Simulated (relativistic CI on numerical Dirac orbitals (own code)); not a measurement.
**Electric-dipole lines of Ds⁷⁺**

Computed by Dirac-Coulomb-Breit CI, KLI orbitals optimised for each configuration, QED by a radiative potential, unscaled Slater integrals (own radial code, finite nucleus).

Configurations in the expansion (outside the closed core [Xe] 4f14 5d10 6s2): 5f¹⁴6p⁶6d³, 5f¹⁴6p⁶6d²7s, 5f¹⁴6p⁶6d²6f, 5f¹⁴6p⁶6d7s7p, 5f¹⁴6p⁶6d²7p, 5f¹⁴6p⁵6d⁴, 5f¹⁴6p⁶6d6f7s, 5f¹⁴6p⁶6d²6g, 5f¹⁴6p⁶6d²7d, 5f¹⁴6p⁶6d²8s, 5f¹⁴6p⁶6d²8p, 5f¹⁴6p⁶6d²5g, 5f¹⁴6p⁵6d³6f, 5f¹³6p⁶6d⁴, 5f¹⁴6p⁶6d²7f, 5f¹⁴6p⁶6d5g7p, 5f¹⁴6p⁶6d²9s, 5f¹⁴6p⁵6d³7s, 5f¹⁴6p⁶6d²9p, 5f¹³6p⁶6d³7s, 5f¹³6p⁶6d³5g, 5f¹⁴6p⁶6d6g7p, 5f¹⁴6p⁶6d5g6f, 5f¹⁴6p⁶6d7s², 5f¹⁴6p⁶6f7s², 5f¹⁴6p⁶7s²7p, 5f¹⁴6p⁶6g7s², 5f¹⁴6p⁶7s²7d, 5f¹⁴6p⁶6d6f², 5f¹⁴6p⁶6f²7s, 5f¹⁴6p⁶6f³, 5f¹⁴6p⁶6f²7p, 5f¹⁴6p⁶6f²6g, 5f¹⁴6p⁶6f²7d, 5f¹⁴6p⁶6d7p², 5f¹⁴6p⁶7s7p², 5f¹⁴6p⁶6f7p², 5f¹⁴6p⁶7p³, 5f¹⁴6p⁶6g7p², 5f¹⁴6p⁶7p²7d, 5f¹⁴6p⁶6d5g7s, 5f¹⁴6p⁶5g7s², 5f¹⁴6p⁶5g6f7s, 5f¹⁴6p⁶5g7s7p, 5f¹⁴6p⁶5g6g7s, 5f¹⁴6p⁶5g7s7d, 5f¹⁴6p⁶6d6f7p, 5f¹⁴6p⁶6f7s7p, 5f¹⁴6p⁶6f6g7p, 5f¹⁴6p⁶6f7p7d, 5f¹⁴6p⁶6d5g², 5f¹⁴6p⁶5g²7s, 5f¹⁴6p⁶5g²6f, 5f¹⁴6p⁶5g²7p, 5f¹⁴6p⁶5g²6g, 5f¹⁴6p⁶5g²7d, 5f¹⁴6p⁶6d6g7s, 5f¹⁴6p⁶6f6g7s, 5f¹⁴6p⁶6g7s7p, 5f¹⁴6p⁶6g²7s, 5f¹⁴6p⁶6g7s7d, 5f¹⁴6p⁶6d6g², 5f¹⁴6p⁶6f6g², 5f¹⁴6p⁶6g²7p, 5f¹⁴6p⁶6g³, 5f¹⁴6p⁶6g²7d. Double excitations out of closed p, d and f shells are left out; levels of such configurations are missing from the list, as are those of other unlisted configurations, and high levels can miss mixing partners. These lack a partner that the ground configuration has and come out too high: 5f¹⁴6p⁶6d²8s, 5f¹⁴6p⁶6d²8p, 5f¹⁴6p⁶6d²5g, 5f¹⁴6p⁵6d³6f, 5f¹⁴6p⁶6d²7f.

| λ vac (Å) | Lower | Upper | A (s⁻¹) | gf | Branching (%) |
| --- | --- | --- | --- | --- | --- |
| 212.04 | 5f¹⁴6p⁶6d³ ⁴F3/2 [1] | 5f¹⁴6p⁵6d⁴ ⁴F°3/2 [387] | 5.61e+10 | 1.51e+00 | 61.5 |
| 213.23 | 5f¹⁴6p⁶6d³ ⁴F3/2 [1] | 5f¹⁴6p⁵6d³7s ⁴G°5/2 [381] | 4.67e+10 | 1.91e+00 | 71.5 |
| 230.21 | 5f¹⁴6p⁶6d³ ²G9/2 [5] | 5f¹⁴6p⁵6d⁴ ²G°9/2 [368] | 3.32e+10 | 2.64e+00 | 54.2 |
| 231.59 | 5f¹⁴6p⁶6d³ ⁴F3/2 [1] | 5f¹⁴6p⁵6d⁴ ⁴G°5/2 [271] | 6.49e+10 | 3.13e+00 | 91.8 |
| 232.24 | 5f¹⁴6p⁶6d³ ²G9/2 [5] | 5f¹⁴6p⁵6d⁴ ⁴G°11/2 [356] | 3.76e+10 | 3.65e+00 | 53.6 |
| 232.98 | 5f¹⁴6p⁶6d³ ⁴F7/2 [4] | 5f¹⁴6p⁵6d⁴ ⁴G°9/2 [343] | 4.63e+10 | 3.77e+00 | 82.6 |
| 234.54 | 5f¹⁴6p⁶6d³ ²G9/2 [5] | 5f¹⁴6p⁵6d⁴ ²I°11/2 [339] | 2.62e+10 | 2.59e+00 | 59.1 |
| 235.92 | 5f¹⁴6p⁶6d³ ⁴F5/2 [2] | 5f¹⁴6p⁶6d²6f ²F°7/2 [303] | 2.24e+10 | 1.49e+00 | 42.4 |
| 238.40 | 5f¹⁴6p⁶6d³ ⁴F5/2 [2] | 5f¹⁴6p⁶6d²6f ²F°7/2 [287] | 2.29e+10 | 1.56e+00 | 44.2 |
| 245.14 | 5f¹⁴6p⁶6d³ ⁴F9/2 [9] | 5f¹⁴6p⁵6d⁴ ⁴G°11/2 [356] | 2.89e+10 | 3.13e+00 | 41.3 |
| 247.62 | 5f¹⁴6p⁶6d³ ²H11/2 [12] | 5f¹⁴6p⁵6d⁴ ²I°13/2 [373] | 7.40e+10 | 9.52e+00 | 100.0 |
| 248.05 | 5f¹⁴6p⁶6d³ ²G7/2 [8] | 5f¹⁴6p⁵6d⁴ ⁴F°9/2 [327] | 3.40e+10 | 3.14e+00 | 78.8 |
| 275.94 | 5f¹⁴6p⁶6d³ ²G9/2 [17] | 5f¹⁴6p⁵6d⁴ ⁴G°11/2 [301] | 3.27e+10 | 4.48e+00 | 83.1 |
| 276.76 | 5f¹⁴6p⁶6d³ ²G9/2 [5] | 5f¹⁴6p⁶6d²6f ²H°11/2 [162] | 2.01e+10 | 2.77e+00 | 52.2 |
| 278.08 | 5f¹⁴6p⁶6d³ ²H11/2 [12] | 5f¹⁴6p⁶6d²6f ²I°13/2 [242] | 5.23e+10 | 8.49e+00 | 100.0 |
| 285.43 | 5f¹⁴6p⁶6d³ ⁴F9/2 [9] | 5f¹⁴6p⁶6d²6f ⁴G°11/2 [186] | 2.58e+10 | 3.78e+00 | 78.5 |
| 289.61 | 5f¹⁴6p⁶6d³ ²G9/2 [17] | 5f¹⁴6p⁶6d²6f ²H°11/2 [256] | 4.47e+10 | 6.74e+00 | 79.2 |
| 420.88 | 5f¹⁴6p⁶6d³ ²H11/2 [12] | 5f¹⁴6p⁶6d²7p ²G°9/2 [72] | 1.59e+10 | 4.23e+00 | 58.7 |
| 428.32 | 5f¹⁴6p⁶6d³ ²G9/2 [5] | 5f¹⁴6p⁶6d²7p ²G°7/2 [56] | 1.12e+10 | 2.46e+00 | 51.4 |
| 593.88 | 5f¹⁴6p⁶6d²7s ⁴F9/2 [26] | 5f¹⁴6p⁶6d²7p ⁴G°11/2 [71] | 8.62e+09 | 5.47e+00 | 70.8 |

Terms are leading LS components. Brackets give the number of a level in order of energy, since labels repeat. The list gives strong lines, with weight on those to low levels, without lines whose two gauges differ by over a factor of 2.5, among the lowest 400 of 9279 levels, so that lines to higher ones, which can be the strongest, are missing. Levels whose partners in the same complex of configurations lie outside the list can be far off, and so can their lines. Rates are taken at the computed energies, electric ones in the length gauge.

At this charge configurations can still be misplaced by up to about 7 % of their energy. Terms inside the open d or f shell come out 10 to 20 % too wide with unscaled integrals. Levels and lines within the n = 5 or 6 shells can be off by up to 10 % or somewhat more, and those that change n by about 2 %, since core polarisation is missing.

LS names give the leading component of a level, which can be under half, so a name can repeat, a term be missing and a line seem to break the LS rules.

Cost: the calculation behind this took 15 s (wall time) on one thread of Intel Xeon 6975P-C (Granite Rapids). The host was shared with other jobs.
